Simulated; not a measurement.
Reaction (formal exchange of groups at a C–Zn bond): `[F][Zn][CH2]Cl` + `C=[Se]` → `ClCC=[Se]` + `[F][ZnH]`

Computed with an electronic-structure code on PBE0-D4/def2-TZVP structures; ΔE is electronic, products minus reactants. CCSD(T)/CBS adds triple-zeta CCSD(T) − MP2 to the extrapolated MP2 energy (def2 sets, frozen cores). DFT in def2-TZVPP. For Se outer-core shells are correlated without core-valence functions, which leaves a few kJ/mol of doubt a bond. Scalar relativity is left out up to krypton. Each species was taken in one conformer, which may not be the lowest.

```csv
level,ΔE (kJ/mol)
LDA (SPW92),-21.1
B2PLYP,-7.3
revPBE,-5.1
RPA@PBE/def2-TZVPP,-5.1
```

**Question.** What does CCSD(T)/CBS give? (Best estimate.)

**Answer.** The program gave: -4.0 kJ/mol. The listed levels differ from it by -17.1, -3.3, -1.1, -1.1 kJ/mol.

**Question.** What do rigid-rotor, harmonic-oscillator terms from PBE0-D4/def2-TZVP frequencies (298.15 K, 1 bar) make of the CCSD(T)/CBS value? (Estimate.)

**Answer.** The program gave: ΔZPE = -2.1 kJ/mol, ΔH = -7.4 kJ/mol, ΔS = -16 J/(mol·K), ΔG = -2.8 kJ/mol.

Largest T1 diagnostic among the species: 0.018.

At CCSD(T), def2-SVP lies −9.7 kJ/mol from the extrapolated value and def2-TZVPP −3.2 kJ/mol. From BLYP to BHLYP (50 % exact exchange), in def2-TZVPP and without D4, ΔE moves by −3.9 kJ/mol. The D4 term adds −5.0 kJ/mol with B3LYP and −2.8 kJ/mol with PBE0; it sums over pairs of atoms, weighted by their polarisabilities, and B3LYP, whose exchange is more repulsive, gets the larger term.

B3LYP here is the variant with VWN-RPA as its local correlation; programs differ in this.

Wall times of runs on species here (3 to 7 atoms): PBE0-D4/def2-TZVPP single point (4 runs), 0.55 to 4.2 s each; CCSD(T)/def2-SVP single point (2 runs), 0.55 to 6 s each; PBE0-D4/def2-TZVP relaxation (4 runs), 2.4 to 42 s each; PBE0-D4/def2-TZVP vibrational analysis (4 runs), 9.5 s to 2.5 min each; CCSD(T)/def2-TZVPP single point (2 runs), 3 s to 2.1 min each. They ran on 2 to 4 threads of AMD EPYC 7R13 or Arm Neoverse V1. The hosts were shared with other jobs. The program was a development build.
